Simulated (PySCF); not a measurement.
Calculation: B3LYP-D3(BJ)/def2-TZVP run with PySCF 2.14.0. Gas-phase values, no solvent. B3LYP has the VWN-RPA correlation part, as in Gaussian. 

Reference species (SMILES): `[SiH3][SiH]=C=N` (neutral, multiplicity 1).

- HOMO–LUMO gap: 3.99 eV
- S1 oscillator strength: 0.005

Changed species: `C1N=[SiH][SiH2]1`.

Question: What does the change do to the HOMO–LUMO gap and S1 oscillator strength?

Answer: the HOMO–LUMO gap goes up by 0.38 eV, to 4.37 eV; the S1 oscillator strength hardly moves.
